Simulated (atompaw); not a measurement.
## Au: PAW (atompaw) pseudisation with PBE, scalar-relativistic reference atom.

The input file (atompaw 4.2.0.5):

```
Au 79
GGA-PBE scalarrelativistic loggrid 2001 logderivrange -3 5 201
6 6 5 4 0 0
6 0 1
6 1 0
0 0 0
c
c
c
c
c
v
c
c
c
c
v
c
c
v
c
2
3.00 2.75 2.40 2.25
y
4.85
n
y
2.8
n
y
0.05
n
bloechl sinc
3 0.5 troulliermartins
PWSCFOUT
UPFDX 0.0125d0 UPFXMIN -7.d0 UPFZMESH 79.d0
END
```

Command:

```bash
atompaw < Au.input > Au.log
```

Resulting log (summary file):

```
Completed calculations for Au (AE)

 Exchange-correlation type: GGA, Perdew-Burke-Ernzerhof

 Radial integration grid is logarithmic
 r0 =   8.6915222E-05 h =   6.8663025E-03   n =      2001 rmax =   8.0000000E+01

 Scalar relativistic calculation

 AEatom converged in  36 iterations
   nz     =  79.00
   delta  =       2.154608752020E-15

 All Electron Orbital energies:
  n  l      occupancy      energy
  1  0      2.0000000E+00 -5.9378521E+03
  2  0      2.0000000E+00 -1.0476448E+03
  3  0      2.0000000E+00 -2.4726992E+02
  4  0      2.0000000E+00 -5.3670024E+01
  5  0      2.0000000E+00 -7.9649805E+00
  6  0      1.0000000E+00 -4.2352027E-01
  2  1      6.0000000E+00 -9.0553555E+02
  3  1      6.0000000E+00 -2.0605964E+02
  4  1      6.0000000E+00 -4.0160219E+01
  5  1      6.0000000E+00 -4.3939233E+00
  6  1      0.0000000E+00 -5.6578727E-02
  3  2      1.0000000E+01 -1.6208668E+02
  4  2      1.0000000E+01 -2.3953048E+01
  5  2      1.0000000E+01 -5.0546820E-01
  4  3      1.4000000E+01 -5.9623463E+00

 Total energy
   Total                    :   -38023.74227563387831

 ---
 Completed calculations for Au (SC)

 Exchange-correlation type: GGA, Perdew-Burke-Ernzerhof

 Radial integration grid is logarithmic
 r0 =   8.6915222E-05 h =   6.8663025E-03   n =      2001 rmax =   8.0000000E+01

 Scalar relativistic calculation

 SCatom converged in   3 iterations
   nz     =  79.00
   delta  =       1.668144310222E-17

 Valence Electron Orbital energies:
  n  l      occupancy      energy
   6  0      1.0000000E+00 -4.2352028E-01
   6  1      0.0000000E+00 -5.6578725E-02
   5  2      1.0000000E+01 -5.0546820E-01

 Total energy
   Total                    :   -38023.74227563649765
   Valence                  :     -774.89218562132271

 PAW parameters:
       lmax =            2
         rc =    3.0038841556484557
        irc =         1523
   rc_shape =    2.7662927162421749
    rc_vloc =    2.4113273855023829
    rc_core =    2.2513089236103467
   Vloc: Norm-conserving Troullier-Martins with l= 3;e=   5.0000E-01
   Projector type: Bloechl + Gram-Schmidt ortho.
   Sinc^2 compensation charge shape zeroed at   2.7663E+00

 Number of basis functions     6
 No.   n  nodes  l      Energy         Cp coeff         Occ
  1    6    5    0   -0.4235203E+00 -0.8933474E+01  0.1000000E+01
  2  999    6    0    0.4850000E+01 -0.1532219E+02  0.0000000E+00
  3    6    4    1   -0.5657872E-01 -0.7642937E+01  0.0000000E+00
  4  999    5    1    0.2800000E+01 -0.1114138E+02  0.0000000E+00
  5    5    2    2   -0.5054682E+00  0.1527401E+01  0.1000000E+02
  6  999    3    2    0.5000000E-01  0.1913233E+01  0.0000000E+00

 Eigenvalues of overlap operator (in the basis of projectors):
    1        5.42557235E-02
    2        6.81371856E-02
    3        2.44690169E-01
    4        3.10161957E-01
    5        2.58832456E+00
    6        5.00971415E+00

 Orbital leakage outside PAW augmentation regions
   orb  is_core?  %out_of_sphere
   1 0    T           0.00
   2 0    T           0.00
   3 0    T           0.00
   4 0    T           0.00
   5 0    T           0.00
   6 0    F          38.36
   2 1    T           0.00
   3 1    T           0.00
   4 1    T           0.00
   5 1    T           0.04
   6 1    F          82.56
   3 2    T           0.00
   4 2    T           0.00
   5 2    F           5.21
   4 3    T           0.00

 Summary of PAW energies
   Total valence energy     :   -774.89218821065549
   Smooth energy            :      9.95491754478881
   One center               :   -784.84710575544432
   Smooth kinetic           :     32.74166717851075
   Vloc energy              :    -15.51850338944274
   Smooth exch-corr         :     -9.64324699127211
   One-center xc            :   -714.92109955087210
```

The run took about 13 s on one core of a shared server CPU.
